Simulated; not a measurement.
Values are calculated unless marked as measured or tabulated.
Question: Species: the californium ion Cf+. Configuration: [Rn] 5f10.5 7s0.5 (fractional occupations, a model configuration). Level of theory: Dirac Kohn-Sham, PBEsol, spin-unpolarised, spherical densities, finite nucleus; open shells are shared between the two j in proportion to 2j + 1; Fermi nuclear charge, rms radius 5.84 fm (estimated from 0.836 A^(1/3) + 0.57 fm) (a radial shooting solver on a logarithmic mesh with Libxc functionals). Some entries of the table are withheld. Estimate them.

orbital,occ.,eigenvalue (Ry),<r^2> (bohr^2),<1/r> (bohr^-1)
1s1/2,2,-9927.371,0.0002183,137.7
2s1/2,2,-1900.289,0.003179,35.36
2p1/2,2,(1),0.002153,35.40
2p3/2,4,(2),0.003310,24.53
3s1/2,2,-489.3612,0.02062,12.77
3p1/2,2,-460.8575,(3),12.69
3p3/2,4,-370.2623,(4),9.807
3d3/2,4,-325.0711,0.01816,9.712
3d5/2,6,-307.3890,0.01975,9.170
4s1/2,2,-129.2525,0.09434,5.480
4p1/2,2,-116.0325,(5),5.376
4p3/2,4,-91.66211,(6),4.386
4d3/2,4,-70.66041,0.1167,4.212
4d5/2,6,-66.28527,0.1247,4.021
4f5/2,6,-38.60573,0.1142,3.778
4f7/2,8,-37.40658,0.1179,3.706
5s1/2,2,-29.60831,0.3896,2.479
5p1/2,2,-24.20577,(7),2.369
5p3/2,4,-18.00164,(8),1.990
5d3/2,4,(9),0.6540,1.770
5d5/2,6,(10),0.7036,1.693
6s1/2,2,-4.42189,1.928,(11)
6p1/2,2,-2.84683,2.441,0.9029
6p3/2,4,-1.91836,3.495,0.7339
5f5/2,4.5,-0.66401,1.836,1.136
7s1/2,0.5,-0.63125,15.17,0.3411
5f7/2,6,-0.54870,2.054,1.092
6d3/2,0,-0.42878,11.45,0.4190
7p1/2,0,-0.39281,24.55,0.2659
6d5/2,0,-0.39093,13.25,0.3879
7p3/2,0,-0.32358,33.21,0.2268

Answer: 
(1) 2p1/2 eigenvalue (Ry): -1839.234
(2) 2p3/2 eigenvalue (Ry): -1452.400
(3) 3p1/2 <r^2> (bohr^2): 0.01836
(4) 3p3/2 <r^2> (bohr^2): 0.02441
(5) 4p1/2 <r^2> (bohr^2): 0.09321
(6) 4p3/2 <r^2> (bohr^2): 0.1193
(7) 5p1/2 <r^2> (bohr^2): 0.4166
(8) 5p3/2 <r^2> (bohr^2): 0.5344
(9) 5d3/2 eigenvalue (Ry): -10.07127
(10) 5d5/2 eigenvalue (Ry): -9.15057
(11) 6s1/2 <1/r> (bohr^-1): 1.024

The calculation behind this took 0.23 s (wall time) on one thread (processor not recorded).
